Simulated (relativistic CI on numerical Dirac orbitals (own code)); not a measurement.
# One change at a time: Bh¹⁰⁶⁺

Base calculation: Dirac-Coulomb-Breit CI, separate exchange-only KLI orbitals for each configuration, a model potential for QED.

Configurations in the expansion: 1s, 2s, 2p, 3s, 3p, 3d, 4s, 4p, 4d, 4f, 5s, 5p, 5d, 5f, 5g, 6s, 6p, 6d. Levels of other configurations are missing.

Variants: (1) QED terms removed; (2) non-relativistic limit. Shifts of the energy above 1s 2S_1/2, in eV, for the lowest level and the first level of each name with at least 55 % of one term (blank where a level changes its place among those of its configuration and J or its character, or is not in the variant):

```csv
Level,Base,Δ(1),Δ(2)
1s 2S_1/2,0,0,0
2p 2P°_1/2,139974,+422,-23175
2s 2S_1/2,140213,+358,-23411
2p 2P°_3/2,149799,+429,-33001
3p 2P°_1/2,169137,+445,-30703
3s 2S_1/2,169207,+425,-30772
3d 2D_3/2,172061,+452,-33628
3p 2P°_3/2,172068,+446,-33634
3d 2D_5/2,172718,+451,-34285
4p 2P°_1/2,178879,+450,-32873
4s 2S_1/2,178907,+442,-32901
4d 2D_3/2,180088,+452,-34082
4p 2P°_3/2,180090,+450,-34084
4f 2F°_5/2,180368,+453,-34362
```

Timing: 3 timed runs behind this needed 0.22 to 1.6 s of wall time each, on one thread (processor not recorded).
